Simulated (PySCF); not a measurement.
Point-charge models of `C([C@H]1C(CN)[C@H](C#N)C1)#N` against its computed dipole.

Coordinates (GFN2-xTB, Å) and charges (e) from the PBE0/pcSseg-1 density (PySCF):

| atom | x | y | z | Mulliken | IAO | Hirshfeld | ESP-fitted |
| --- | --- | --- | --- | --- | --- | --- | --- |
| N1 | 0.303 | 3.347 | -0.640 | -0.2410 | -0.2466 | -0.2275 | -0.4301 |
| C2 | 0.106 | 2.225 | -0.746 | +0.1573 | +0.1320 | +0.0797 | +0.2360 |
| C3 | -0.141 | 0.815 | -0.815 | -0.3011 | -0.1649 | -0.0069 | +0.0646 |
| C4 | -1.615 | 0.370 | -0.915 | -0.0154 | -0.2396 | -0.0455 | -0.2480 |
| C5 | -1.377 | -0.638 | 0.233 | -0.2819 | -0.1625 | -0.0025 | +0.0047 |
| C6 | -1.256 | -1.990 | -0.239 | +0.1284 | +0.1296 | +0.0875 | +0.2866 |
| N7 | -1.170 | -3.056 | -0.643 | -0.2376 | -0.2435 | -0.2211 | -0.4492 |
| C8 | -0.022 | 0.054 | 0.532 | -0.2139 | -0.1038 | -0.0127 | -0.1815 |
| C9 | 1.226 | -0.813 | 0.715 | +0.0495 | -0.1503 | -0.0269 | +0.1710 |
| N10 | 2.445 | -0.056 | 0.904 | -0.4405 | -0.5636 | -0.2317 | -0.9447 |
| H11 | 0.482 | 0.370 | -1.596 | +0.1632 | +0.1734 | +0.0661 | +0.1100 |
| H12 | -2.314 | 1.157 | -0.639 | +0.1461 | +0.1636 | +0.0588 | +0.1369 |
| H13 | -1.912 | -0.061 | -1.869 | +0.1568 | +0.1623 | +0.0562 | +0.1205 |
| H14 | -2.104 | -0.615 | 1.048 | +0.1737 | +0.1789 | +0.0672 | +0.0937 |
| H15 | -0.119 | 0.739 | 1.380 | +0.1347 | +0.1483 | +0.0486 | +0.1288 |
| H16 | 1.088 | -1.457 | 1.589 | +0.1369 | +0.1503 | +0.0481 | +0.0685 |
| H17 | 1.362 | -1.460 | -0.157 | +0.1340 | +0.1475 | +0.0414 | +0.0938 |
| H18 | 2.391 | 0.520 | 1.737 | +0.1731 | +0.2454 | +0.1130 | +0.3760 |
| H19 | 2.618 | 0.557 | 0.114 | +0.1778 | +0.2438 | +0.1081 | +0.3626 |

**Question.** Form Σ q r in debye for every column and set it beside the full dipole.

**Answer.** The full density gives (-1.50, 0.66, 1.18) D, 2.02 D in size; dipole vectors point from the negative to the positive end.

| scheme | μx | μy | μz | size (D) | share of the full size (%) | angle to the full dipole (°) |
| --- | --- | --- | --- | --- | --- | --- |
| Mulliken | -1.08 | -0.37 | 0.55 | 1.27 | 63 | 38 |
| IAO | -1.32 | 0.27 | 0.99 | 1.67 | 83 | 10 |
| Hirshfeld | -0.62 | 0.01 | 0.90 | 1.09 | 54 | 25 |
| ESP-fitted | -1.47 | 0.67 | 1.17 | 2.00 | 99 | 1 |

**Question.** Which set comes closest?

**Answer.** Length of the difference vector: ESP-fitted 0.03 D, IAO 0.47 D, Hirshfeld 1.13 D, Mulliken 1.28 D. Closest: ESP-fitted. The schemes that divide the density aren't constrained to reproduce the dipole.

**Question.** What is left for the Hirshfeld atoms' own dipoles?

**Answer.** The Hirshfeld atoms' densities add up to the full density, so μ = Σ q r + Σ (atomic dipoles). The atomic dipoles sum to (-1.50, 0.66, 1.18) − (-0.62, 0.01, 0.90) = (-0.88, 0.65, 0.28) D, 1.13 D in size.

**Question.** With the origin at the mean of the coordinates, (-0.001, 0.000, 0.000) Å, which are the largest single terms, by size, of the ESP-fitted dipole along the direction of the full one?

**Answer.** N10 +5.94, H19 -2.96, H12 +1.13, N7 +1.09, H18 -1.07 D; all 19 atoms together +2.00 D. The single terms depend on the origin, their sum doesn't.

**Question.** Give the size of the full dipole in other units.

**Answer.** 2.02 D = 0.795 au = 0.421 e·Å = 6.74 × 10⁻³⁰ C·m.

Isolated species at its GFN2-xTB geometry (one conformer only).

The values belong to the conformer `[N:1]#[C:2][C@@H:3]1[CH2:4][C@@H:5]([C:6]#[N:7])[CH:8]1[CH2:9][NH2:10]`: C5–C8–C9–N10 176°, H–N10–C9–C8 61°, H–N10–C9–C8 -59°.

Timing: the PBE0/pcSseg-1 NMR shielding run behind this (19 atoms in its input) took 42 s of wall time on one thread (processor not recorded).
